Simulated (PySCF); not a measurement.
**Ionisation energy of Mt⁷¹⁺ by level of theory**

Mt⁷¹⁺ [Kr] 4d2 [4d3/2^2, M_J = 2] → Mt⁷²⁺ [Kr] 4d1 [4d3/2^1, M_J = 3/2], as a difference of total energies. All numbers are calculated (PySCF 2.14, the two-component X2C-1e Hamiltonian, in an even-tempered Gaussian basis (15 s from 15 bohr⁻², ratio 2.8; 14 p from 19 bohr⁻², ratio 2.8; 9 d from 19 bohr⁻², ratio 2.8; 3 f from 69 bohr⁻², ratio 3)). Correlated levels: [Ar] 3d10 frozen; the 86 highest virtual spinors dropped. "Screened" scales the spin-orbit matrix elements by Boettger's factors to mimic the two-electron term; Breit and QED terms are absent.

```json
{"method": "GHF (spin-free)", "ionisation energy (eV)": "5275.2"}
{"method": "GMP2 (spin-free)", "ionisation energy (eV)": "5274.8"}
{"method": "GHF (screened spin-orbit)", "ionisation energy (eV)": "5355.2"}
{"method": "GMP2 (screened spin-orbit)", "ionisation energy (eV)": "5355.2"}
```

Breit and QED terms and the two-electron picture change are absent.

The spin-free rows relax to the high-spin LS determinant and lack the spin-orbit shift.

The labels give the starting determinants; with spin-orbit coupling the two ends relaxed to ⟨J²⟩ = 6.00, ⟨L²⟩ = 10.43, ⟨S²⟩ = 1.96 and ⟨J²⟩ = 3.75, ⟨L²⟩ = 6.51, ⟨S²⟩ = 1.26.

For comparison: 5360 ± 60 eV (theoretical estimate listed by NIST; NIST Atomic Spectra Database, ionization energies).
